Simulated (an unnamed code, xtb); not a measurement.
## Ranking isomers of C7H8S

5 gas-phase structures of C7H8S, from a drawn sample of its isomers (lower ones may exist). Each was relaxed with GFN2-xTB; where two conformers were screened, the lower at r2SCAN-D4/def2-SVP is listed:

A. `C=C[C@@H]1C=CCC1=S`, a singlet
B. `S[C@H]1[C@@H]2[C@H]3[C@@H]2[C@H]2[C@@H]1[C@@H]32`, a singlet
C. `C=C1[C@@H]2C(=S)CC[C@H]12`, a singlet
D. `CC1=CC=CC(=S)C1`, a singlet
E. `C/C=C/c1ccsc1`, a singlet

Question: Which do you expect lowest at r2SCAN-D4/def2-SVP, and how would the others follow?

Answer: Calculated order at r2SCAN-D4/def2-SVP: E (0.000), D (0.072), A (1.135), C (1.387), B (2.023) eV.

Energies above the lowest of each column, in eV; the last columns are at PBE0-D3(BJ)/def2-SVP geometries and were run for some of them only (a dash: not run or not comparable):

| structure | GFN2-xTB | HF/STO-3G | r2SCAN-D4/def2-SVP | PBE0-D3(BJ)/def2-SVP | CCSD(T)/def2-SVP + ΔMP2/def2-TZVPP |
| --- | --- | --- | --- | --- | --- |
| E | 0.098 | 0.000 | 0.000 | 0.000 | 0.000 |
| D | 0.000 | 0.750 | 0.072 | 0.096 | 0.296 |
| A | 0.934 | 1.457 | 1.135 | 1.052 | 1.012 |
| C | 0.804 | 1.454 | 1.387 | – | – |
| B | 0.799 | 0.929 | 2.023 | – | – |

CCSD(T)/def2-SVP + ΔMP2/def2-TZVPP puts E lowest of those it was run on; GFN2-xTB picks D. Flexible structures stand in one conformer each, not always the lowest. Frequencies (GFN2-xTB) were run for A, D, E alone. The ΔMP2 step shifts differences by up to 0.197 eV, which makes them less sure. ΔMP2 is the change of the MP2 energy from the smaller to the larger basis.

Over these structures GFN2-xTB departs from r2SCAN-D4/def2-SVP by 0.405 eV on average once a common shift is removed. The r2SCAN-D4/def2-SVP energy: about 2.8 s on a shared host (unnamed code).

Hardware for the timed runs behind this: 4 threads of Arm Neoverse V1. The machines were shared with other jobs. The unnamed code was a development build.
